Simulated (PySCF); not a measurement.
Finite-field polarisability of C⁻ (carbon, charge -1)

[He] 2s2 2p3, high-spin 4S determinant. Calculation: PySCF 2.14, in aug-cc-pVDZ-DK; the spin-free X2C one-electron Hamiltonian (Gaussian nucleus). Frozen: 1s2. Energy changes in a uniform field (μhartree):

```tsv
axis	F (au)	HF	MP2	CCSD	CCSD(T)
x	0.0025	-97.605	-105.174	-107.160	-109.383
x	0.005	-391.231	-421.331	-429.368	-438.221
```

Question: Derive α along x at CCSD(T) from the two fields.

Answer: With ΔE = −αF²/2 − γF⁴/24, α = −(16 ΔE(F) − ΔE(2F))/(6F²) = 34.98 bohr³.

Question: And the mean polarisability at each level?

Answer: HF 31.21, MP2 33.64, CCSD 34.27, CCSD(T) 34.98 bohr³.

The polarisability of an anion needs two sets of diffuse s and p functions; this basis lacks them, so these values show the method and not the converged property.

A double-zeta set is small for polarisabilities.
